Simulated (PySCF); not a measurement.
# Bond length, frequency and bond energy of MdH by level of theory

State: triplet, about 13.0 electrons in the 5f shell (Mulliken), real f orbitals that mix terms. Set-up: basis Md cc-pVDZ-X2C, H cc-pVDZ-DK; spin-free X2C with a Gaussian nucleus; PySCF 2.14. De refers to Md (5f13 7s2) + H in their high-spin ground configurations, without counterpoise correction. The functionals are run spin-unrestricted. A positive dipole means Md(−)H(+).

| Level | Re (Å) | ωe (cm⁻¹) | De (eV) | μ (D) |
| --- | --- | --- | --- | --- |
| UHF | 2.147 | 1189 | n/a | -3.24 |
| UHF-MP2 | 2.044 | 1235 | n/a | n/a |
| UHF-SCS-MP2 | 2.068 | 1227 | n/a | n/a |
| LDA | 2.049 | 1171 | 1.43 | -2.41 |
| PBE | 2.081 | 1136 | 1.20 | -2.57 |
| r²SCAN | 2.063 | 1193 | 1.45 | -2.82 |
| TPSSh | 2.073 | 1190 | 1.48 | -2.84 |
| PBE0 | 2.081 | 1176 | 1.19 | -2.83 |

What does the step from GGA to meta-GGA do here, going from PBE to r²SCAN?

r²SCAN less PBE: -1.8 pm in Re, +5.0 % in ωe, +0.25 eV in De. 

What does the gradient correction do here, going from LDA to PBE?

PBE less LDA: +3.2 pm in Re, -3.0 % in ωe, -0.23 eV in De. The gradient correction favours the more uneven density of free atoms, so it tends to lengthen bonds and takes away much of the overbinding of LDA; so it does here.

What does second-order correlation do here, going from UHF to UHF-MP2?

UHF-MP2 less UHF: -10.3 pm in Re, +3.9 % in ωe. Correlation nearly always deepens the well. The bond shortens, as is common for weak, ionic, metallic or heavy-atom bonds, where dispersion and the correlation of outer-core electrons can pull the atoms together.

Correlated steps freeze 34 core orbitals. These are scalar-relativistic numbers at best; spin–orbit coupling would shift them, the dissociation energy most. Counting both spins, an empty level lies below a filled one in some of these solutions, because spin and occupation are held. The state is the lowest single determinant that the PBE0 search found; with open d or f shells the true ground state can be another one.

The whole job (state search and all levels along the bond) took about 16 min on 2 threads of Arm Neoverse V2 (shared host), peak memory 3.9 GiB.
